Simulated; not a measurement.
Polarisability of the radium ion Ra+, [Rn] 7s1, at imaginary frequency. All-electron calculation, scalar-relativistic Kohn-Sham, exchange-only LDA, spin-unpolarised, spherical densities, finite nucleus; Fermi nuclear charge, rms radius 5.7211 fm. Program: a radial shooting solver on a logarithmic mesh with Libxc functionals. Response by self-consistent Sternheimer equations with the Hartree and adiabatic exchange-only LDA kernel, the relativistic mass of each level held fixed and spin-orbit coupling left out.

w (hartree)  alpha1(iw) (bohr^3)  alpha2(iw) (bohr^5)
0.00266                    98.76                 2527
0.0143                     97.53                 2449
0.0360                     91.30                 2106
0.0697                     76.20                 1526
0.118                      55.39                 1008
0.186                      37.17                650.8
0.280                      24.95                411.3
0.413                      17.25                253.4
0.605                      11.92                152.1
0.892                      7.861                87.76
1.35                       4.779                47.09
2.12                       2.639                22.49
3.59                       1.274                9.026
6.94                      0.4732                2.737
17.5                      0.1086               0.4749

Static values: alpha1 = 98.80 bohr^3 (14.64 angstrom^3; uncoupled 145.5), alpha2 = 2530 bohr^5, alpha3 = 39700 bohr^7. C6 = 1115, C8 = 111900, triple-dipole C9 = 74080 atomic units. One-pole (London) frequency 4 C6 / (3 alpha1^2) = 0.152 hartree, against 0.261 for minus the highest occupied eigenvalue.

The run behind this needed 1.9 s (wall time) on one thread (processor not recorded).
